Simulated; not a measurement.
Program: an electronic-structure code. Geometries: PBE0-D4/def2-TZVP. ΔE: electronic, gas phase. CBS: MP2 limit from def2 TZ/QZ plus the TZ coupled-cluster correction, frozen cores. Functionals use def2-TZVPP. B3LYP here is the variant with VWN-RPA as its local correlation; programs differ in this. def2 core potentials past Kr. For Br, In outer-core shells are correlated without core-valence functions, which leaves a few kJ/mol of doubt a bond. Scalar relativity is left out up to krypton. Each species was taken in one conformer, which may not be the lowest.

`C[O][InH][Br]` + `CB[SiH2]Cl` → `C[O][In]([Cl])[Br]` + `CB[SiH3]`  (redistribution)

Question: Is it downhill or uphill in electronic energy at CCSD(T)/CBS, and by how much? (Best estimate.)

Answer: the program gave: Downhill: ΔE = -1.5 kcal/mol.

Question: What do these levels give: ωB97M-V, PBE-QIDH, B3LYP, HF/def2-SVP, MP2/def2-SVP, SCS-MP2/def2-QZVPP? (Estimate.)

Answer: Computed: ωB97M-V 0.0, PBE-QIDH -1.0, B3LYP -1.4, HF/def2-SVP -4.7, MP2/def2-SVP -5.3, SCS-MP2/def2-QZVPP -1.6 kcal/mol.

Question: What do rigid-rotor, harmonic-oscillator terms from PBE0-D4/def2-TZVP frequencies (298.15 K, 1 bar) make of the CCSD(T)/CBS value? (An estimate is asked.)

Answer: The calculation gave: ΔZPE = +0.2 kcal/mol, ΔH = -0.9 kcal/mol, ΔS = 14 J/(mol·K), ΔG = -1.9 kcal/mol. Modes under 50 cm⁻¹ make the entropy rough.

Largest T1 diagnostic among the species: 0.014.

Leaving LDA and LC-ωPBE aside and taking each functional with its dispersion term where it has one, the values, not all of them listed here, spread over 1.5 kcal/mol, from B2PLYP to ωB97M-V. LDA lies +2.4 kcal/mol from PBE without D4. At CCSD(T), def2-SVP lies −3.8 kcal/mol from the extrapolated value and def2-TZVPP −0.1 kcal/mol.

Wall times of runs on species here (8 to 10 atoms): PBE0-D4/def2-TZVPP single point (4 runs), 1.6 to 8 s each on 2 to 4 threads; PBE0-D4/def2-TZVP vibrational analysis (4 runs), 75 s to 3 min each on 2 to 4 threads, plus one NVIDIA H100 GPU for one of the runs. They ran on AMD EPYC 7R13 or Arm Neoverse V1 (where recorded). Some hosts and some GPUs were shared, and the program was a development build.
